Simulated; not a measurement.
Co3+, configuration [Ar] 3d6. Method: non-relativistic Kohn-Sham, r2SCAN, spin-unpolarised, spherical densities, point nucleus; meta-GGA in the generalised Kohn-Sham scheme; computed with a radial shooting solver on a logarithmic mesh with Libxc functionals.

Local quantities along the radius. ELF = 1/(1 + alpha^2) is the electron localisation function; alpha = (tau - tau_W)/tau_unif compares the Pauli kinetic energy density with that of the uniform gas.

```
   r/bohr * ELF (the largest magnitude, 1, reaches the edge; | marks zero)
 0.002365 |                                                      *
 0.002666 |                                                      *
 0.003006 |                                                      *
 0.003389 |                                                      *
 0.003821 |                                                      *
 0.004309 |                                                      *
 0.004819 |                                                      *
 0.005434 |                                                      *
 0.006127 |                                                      *
 0.006908 |                                                      *
 0.007788 |                                                      *
 0.008781 |                                                      *
 0.009901 |                                                      *
  0.01116 |                                                      *
  0.01259 |                                                      *
  0.01419 |                                                      *
    0.016 |                                                      *
  0.01804 |                                                      *
  0.02034 |                                                      *
  0.02293 |                                                      *
  0.02586 |                                                      *
  0.02916 |                                                     *
  0.03261 |                                                     *
  0.03677 |                                                    *
  0.04146 |                                                   *
  0.04674 |                                                *
   0.0527 |                                          *
  0.05942 |                                  *
    0.067 |                         *
  0.07554 |                  *
  0.08517 |               *
  0.09603 |               *
   0.1083 |                  *
   0.1221 |                         *
   0.1376 |                                *
   0.1552 |                                      *
    0.175 |                                          *
   0.1973 |                                            *
   0.2207 |                                            *
   0.2488 |                                         *
   0.2805 |                                 *
   0.3163 |                     *
   0.3566 |           *
   0.4021 |         *
   0.4533 |            *
   0.5111 |                      *
   0.5763 |                                 *
   0.6498 |                                       *
   0.7326 |                                          *
    0.826 |                                          *
   0.9314 |                                        *
     1.05 |                                    *
    1.184 |                             *
    1.335 |                     *
    1.493 |             *
    1.684 |      *
    1.898 |  *
     2.14 |*
    2.413 |*
    2.721 *
    3.068 *
    3.459 *
```

On this mesh the ELF has minima near r = 0.096, 0.40 bohr, which separate the shells, and maxima near 0.20 (0.82), 0.83 (0.78).

Self-consistent cycle (total energy in hartree, residual of the potential): 1: -1375.944536, 6e+00; 2: -1379.083052, 3e+00; 3: -1380.281450, 5e-01; 4: -1380.273001, 5e-01; 5: -1380.309748, 3e-02; 6: -1380.309861, 6e-03; 7: -1380.309865, 8e-04; 8: -1380.309865, 7e-05; 9: -1380.309865, 1e-05; 10: -1380.309865, 1e-06.

The run behind this took 0.05 s of wall time on one thread (processor not recorded).
